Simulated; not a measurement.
Reactions of C$_{2}$H$_{5}$FSSi (`C[SiH]1SC1F`).

Gas-phase electronic energies from the program, PBE0-D4/def2-TZVP geometries. CCSD(T)/CBS adds triple-zeta CCSD(T) − MP2 to the extrapolated MP2 energy (def2 sets, frozen cores). This one scheme is used for every species. DFT in def2-TZVPP. For Br, Ge outer-core shells are correlated without core-valence functions, which leaves a few kJ/mol of doubt a bond. Scalar relativity is left out up to krypton. One conformer a species, not always the lowest.

```
                                                                   reaction  PBE0-D4 (kcal/mol)  CCSD(T)/CBS(def2) (kcal/mol)
                                       `C[Si@H]1S[C@H]1F` → `C=C(F)S[SiH3]`                14.7                          12.4
                        `C[Si@H]1S[C@H]1F` + H₂O → `O[Si@H]1S[C@H]1F` + CH₄               -22.4                         -23.3
                                        `C[Si@H]1S[C@H]1F` → `C[Si]1(F)CS1`               -52.8                         -56.2
          `C[Si@H]1S[C@H]1F` + `NB(N)Br` → `N[Si@@H]1S[C@@H]1F` + `CB(N)Br`                 7.0                           5.7
                              `C[Si@H]1S[C@H]1F` + H₂ → `FC1[SiH2]S1` + CH₄                -3.5                          -3.4
                       `C[Si@H]1S[C@H]1F` + H–F → `F[C@H]1S[Si@@H]1F` + CH₄               -28.8                         -30.0
  `C[Si@H]1S[C@H]1F` + `N[CH2][GeH3]` → `FC1[SiH2]S1` + `[CH3][GeH2][CH2]N`                 6.3                           5.3
`C[Si@H]1S[C@H]1F` + `O=C(O)O[SiH3]` → `O[Si@H]1S[C@H]1F` + `CC(=O)O[SiH3]`               -15.9                         -19.9
                                        `C[Si@H]1S[C@H]1F` → `F[Si]1(S)CC1`               -35.5                         -38.2
                      `C[Si@H]1S[C@H]1F` + NH₃ → `N[Si@@H]1S[C@@H]1F` + CH₄               -13.5                         -14.2
```

Largest T1 diagnostic: 0.014, for `CC(=O)O[SiH3]`.

Wall times of runs on species here (2 to 13 atoms): PBE0-D4/def2-TZVPP single point (19 runs), 0.05 to 4.5 s each on 2 to 4 threads; PBE0-D4/def2-TZVP relaxation (19 runs), 0.15 to 73 s each on 2 to 4 threads; CCSD(T)/def2-TZVPP single point (19 runs), 0.1 s to 5 min each on 2 to 4 threads, plus one NVIDIA H100 GPU for one of the runs; PBE0-D4/def2-TZVP vibrational analysis (14 runs), 0.15 s to 3.2 min each on 2 to 4 threads. They ran on various AMD EPYC, Arm Neoverse and Intel Xeon processors (where recorded). Some hosts and some GPUs were shared, and the program was a development build.
